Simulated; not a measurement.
The numbers below are computed, except where a source is named.
Ionisation ladder of lanthanum, from La to La3+. Each ion is in the ground configuration listed by NIST, and IE = E(next ion) - E(this ion). Code: a radial shooting solver on a logarithmic mesh with Libxc functionals. Model: non-relativistic Kohn-Sham, PBEsol, spin-polarised, spherical densities, point nucleus; open shells are filled with parallel spins first (spin-orbit coupling, left out, can overturn this in heavy ions); relativity is left out, which matters for an element this heavy.

species  configuration  E (hartree)  IE, Delta-SCF (eV)  -e(HOMO) (eV)     HOMO  <r> HOMO (bohr)  IE, NIST (eV)       kind  error (eV)
La        [Xe] 5d1 6s2   -8220.3170               4.435          3.349  6s down             4.65          5.577       exp.      -1.142
La+           [Xe] 5d2   -8220.1540              11.582          7.887    5d up             2.78         11.185       exp.      +0.397
La2+          [Xe] 5d1   -8219.7284              19.662         15.468    5d up             2.52         19.177       exp.      +0.485
La3+              [Xe]   -8219.0058              50.286         44.475       5p             1.77           50.0  semi-emp.      +0.336

Reference values: NIST Atomic Spectra Database (exp. = measured, semi-emp. = semi-empirical, theory = theoretical value adopted there). Errors are taken from the NIST values before rounding. The ionisation energy per charge of the ion left behind rises most, in proportion, at La3+ ([Xe]), from 6.554 to 12.571 eV. Against the entries that are not theoretical the mean signed error is -3.4 % and the largest -20.5 %. Relativity is left out here, which matters for elements this heavy. Open shells are spherical and high-spin; term and fine-structure splittings are not resolved.

Timing: 5 timed runs behind this needed 0.18 to 3.3 s of wall time each (median 0.19 s), on one thread (processor not recorded).
